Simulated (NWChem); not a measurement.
```tsv
	SMILES	formula	geometry optimised at
A	P[SiH2]P	SiP2H6	PBE-D3(BJ)/def2-SVP
B	[Si@H]1(N=CC=C1)F	C3H4FNSi	PBE0/def2-SVP
C	[Cl][Al]([Cl])[Br]	AlBrCl2	B3LYP/6-31G* (spherical d)
D	Fc1cccs1	C4H3FS	B3LYP/6-31G* (spherical d)
```

Task: Rank by vertical ionisation energy (ΔSCF), lowest first, as NWChem gives it at PBE/6-31G*. Flexible species stand in one conformer each, which need not be the lowest.

Result: D (8.54 eV), A (8.78 eV), B (9.43 eV), C (10.54 eV)
